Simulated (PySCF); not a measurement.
The complex cis-[V(CN)2(H2O)4]+ (charge +1) contains V(III), shell d2. The structure is a PBE0-D3(BJ)/def2-SVP geometry optimised for multiplicity 3; coordination octahedral, point group C1, metal–donor distances 2.04–2.11 Å.

Method (PySCF 2.14, density fitting): CASSCF(2,5) with orbitals averaged over all microstates of the shell, strongly contracted NEVPT2 on the averaged canonical orbitals; basis x2c-TZVPall on the metal, x2c-SVPall elsewhere; spin-free X2C; gas phase; spin-orbit coupling by state interaction with the mean-field operator over all roots.

CASSCF energies above the lowest CASSCF root:

| state | CASSCF / cm⁻¹ |
| --- | --- |
| 3T1g-like | 0 |
| 3T1g-like | 1524 |
| 3T1g-like | 2569 |
| 1T2g-like | 13639 |
| a 2S+1 = 1 state (62 % 1D) | 13820 |
| 1Eg-like | 15219 |
| 1T2g-like | 15658 |
| a 2S+1 = 1 state (53 % 1D) | 15934 |
| 3T2g-like | 16079 |
| 3T2g-like | 17848 |
| 3T2g-like | 18292 |
| 3T1g-like | 29070 |
| 1A1g-like | 29573 |
| 3T1g-like | 29678 |
| 3T1g-like | 30193 |
| 1T2g-like | 31244 |
| 1T2g-like | 32298 |
| 1T2g-like | 32694 |
| 1T1g-like | 35490 |
| 1T1g-like | 35617 |
| 3A2g-like | 35717 |
| 1T1g-like | 36238 |

Problem. How does dynamic correlation (SC-NEVPT2) move these states?

Solution. 
```tsv
state	NEVPT2 / cm⁻¹	shift / cm⁻¹
3T1g-like	0	0
3T1g-like	2242	+717
3T1g-like	2992	+422
1T2g-like	11506	-2133
a 2S+1 = 1 state (62 % 1D)	11762	-2058
1Eg-like	13802	-1417
1T2g-like	14155	-1502
a 2S+1 = 1 state (53 % 1D)	14491	-1443
3T2g-like	18732	+2653
3T2g-like	20868	+3019
3T2g-like	21469	+3177
3T1g-like	29377	+308
1A1g-like	26973	-2600
3T1g-like	29632	-46
3T1g-like	30344	+151
1T2g-like	31350	+107
1T2g-like	33181	+883
1T2g-like	33375	+681
1T1g-like	36420	+930
1T1g-like	36377	+760
3A2g-like	40490	+4772
1T1g-like	36407	+169
```

NEVPT2 lifts 3T2g-like from 16079 to 18732 cm⁻¹; on the d shell alone it tends to overshoot states that fill the eg-type orbitals. NEVPT2 on the d shell alone tends to put d–d bands too high for such charged or covalently bound ions.

The PySCF run behind this (17 atoms in its input) took 37 s of wall time on one thread of Arm Neoverse N1, with a peak memory of 0.6 GiB. The host was shared with other jobs, which can slow a run.
